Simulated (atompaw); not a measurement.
**mercury (Hg): PAW (atompaw) pseudisation with PBE, scalar-relativistic reference atom.**

atompaw 4.2.0.5 input, output lines left out:

```
Hg 80
GGA-PBE scalarrelativistic loggrid 2001 logderivrange -3 5 201
6 6 5 4 0 0
6 0 1.5
6 1 0.5
0 0 0
c
c
c
c
c
v
c
c
c
c
v
c
c
c
c
1
3.00 2.30 2.95 2.00
y
0.05
n
y
3.95
n
custom rrkj vanderbiltortho sinc
2 -0.5 troulliermartins
3.00
3.00
3.00
3.00
```

**Question.** Does this generation succeed?

**Answer.** No. atompaw 4.2.0.5 stopped with "atompaw: The overlap operator has at least one negative eigenvalue!": the overlap operator built from these waves and projectors is not positive definite.

The atompaw run behind this lasted 15 s of wall time on one thread (processor not recorded).
